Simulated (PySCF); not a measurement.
Computed vibrations of Gd(CH3)3

Gd(CH3)3 (singlet in the valence; each metal's 4f electrons, 7 of them, lie in its core potential, out of spins and levels). PySCF 2.14.0, RKS PBE0, Gd lcecp-1-SVP with ECP53, C def2-SVP, H def2-SVP; non-relativistic Hamiltonian with scalar-relativistic core potentials where named; density fitting; no spin-orbit coupling. Central differences of gradients.

```xyz
13

Gd    0.0000    0.0000   -0.2039
C     2.2160    0.0014    0.6793
H     3.0055    0.3069   -0.0361
H     2.2893    0.7023    1.5337
H     2.5075   -0.9952    1.0635
C    -1.1092    1.9184    0.6793
H    -1.7686    2.4494   -0.0361
H    -1.7528    1.6314    1.5337
H    -0.3919    2.6691    1.0635
C    -1.1068   -1.9198    0.6793
H    -1.2369   -2.7563   -0.0361
H    -0.5364   -2.3337    1.5337
H    -2.1156   -1.6740    1.0635
```

Run from Python with OMP_NUM_THREADS=2. Where DIIS fails, smearing, a level shift and second-order steps follow.
It took 2 min on 2 threads of Intel(R) Xeon(R) 6975P-C (Granite Rapids), on a shared host.

Question: What are the harmonic wavenumbers and infrared intensities?

Answer: Modes are labelled in C3; negative numbers are unstable modes, those under 60 cm⁻¹ near the noise; a finer grid moves soft modes by up to 10 cm⁻¹.
```
cm⁻¹  km/mol  symmetry
  28     0.5         a
  29     0.1         e
  29     0.1         e
  82     6.7         a
 106     0.5         e
 106     0.5         e
 333     0.7         a
 340     8.5         e
 340     8.5         e
 402    71.0         e
 402    71.0         e
 402    22.4         a
 444    53.2         a
 472    70.1         e
 472    70.1         e
1131     8.4         e
1131     8.4         e
1134     3.3         a
1398     2.6         a
1402     3.5         e
1402     3.5         e
1409     0.5         e
1409     0.5         e
1410     2.9         a
2995    12.3         e
2995    12.3         e
2997     0.2         a
3088     7.2         e
3088     7.2         e
3089    55.9         a
3099     0.5         a
3101    20.4         e
3101    20.4         e
```

Question: Is this a minimum?

Answer: Yes, within the noise of the softest modes. Ideal gas at 298.15 K and 1 bar: S = 453.0 J/(mol K), Cp = 143.7 J/(mol K), H − H(0 K) = 30.3 kJ/mol (rigid rotor, harmonic modes, spin degeneracy alone, that of the 4f electrons in the core included; the modes under 60 cm⁻¹ make these uncertain).

An lcecp potential fixes the number of 4f electrons, so in runs with it no electron can move into or out of that shell.
